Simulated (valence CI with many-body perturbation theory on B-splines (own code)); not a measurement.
**Sensitivity of CI+MBPT for Bk¹⁶⁺**

Level of theory: relativistic CI+MBPT: three valence electrons over a frozen Dirac-Fock core [Xe] 4f14 5d10, a basis of 5 s, 5 p, 5 d, 5 f, 2 g functions for each j, with the one-electron correlation potential Σ1, the two-electron term Σ2, the three-electron term Σ3, Breit, model QED; selected CI, second order for the rest (own B-spline code, finite nucleus).

No measured spectrum was set against this ion. As an estimate, terms of the open shell hold to a few per cent of their energy, and close levels can change places; configurations with another count of f electrons can be misplaced by thousands of cm⁻¹. The lowest computed level is not the ground level that NIST lists (2F°5/2, for many ions itself from theory).

The reference run has the lowest level (6s^2 6p1/2) J=1/2 and an ionisation energy of 295.366 eV. Its largest variational space holds 3859 state functions.

Levels are named by their leading jj configuration (3d3/2^4 stands for four electrons in 3d with j = 3/2), which in mixed levels can hold well under half, so a name can repeat and another be missing. Letters in brackets count levels of one name in rising energy.

Changed runs:
A. scale of Σ1 1 → 0; scale of Σ2 1 → 1.2
B. correlating orbitals by l 2 2 3 3 2 → 4 4 3 0 0
C. scale of Σ2 1 → 0.5
D. scale of Σ1 1 → 3 (bad on purpose)

Excitation energies of the reference run in cm⁻¹, and shifts in cm⁻¹:

```
                     Level  Reference       A       B       C       D
        (5f5/2 6s^2) J=5/2       9557   -4046   +1539   +6067   +3654
        (5f7/2 6s^2) J=7/2      28197   -4945   +1530   +5918   +5564
        (6s^2 6p3/2) J=3/2     201312   -2881     -48    -531   +6105
(5f5/2 6s 6p1/2) J=5/2 [a]     212398   -3206    +491   +2214   +4918
    (5f5/2 6s 6p1/2) J=7/2     226348            +931   +3400   +5653
    (5f5/2 6s 6p1/2) J=3/2     227237   -5059   +1016   +4740   +5964
        (6s 6p1/2^2) J=1/2     227729    -969    +176    -601   +1861
        (5f5/2^2 6s) J=7/2     229142           +1289   +7869   +7945
(5f5/2 6s 6p1/2) J=5/2 [b]     230841   -4818   +1038   +4686   +5725
        (5f5/2^2 6s) J=9/2     234084   -7418   +1527   +8436   +8466
(5f7/2 6s 6p1/2) J=7/2 [a]     235581   -4462    +804           +6810
        (5f5/2^2 6s) J=3/2     243281   -6618   +1611   +8478   +7749
    Ionisation energy (eV)    295.366  -2.839  -0.060  +0.283  +5.539
```

A blank means that the level has no clear partner in that run.

Timing: 5 timed runs behind this needed 98 s to 1.9 min of wall time each (median 1.8 min), on one thread of Arm Neoverse N1. The hosts were shared, so the times are rough.
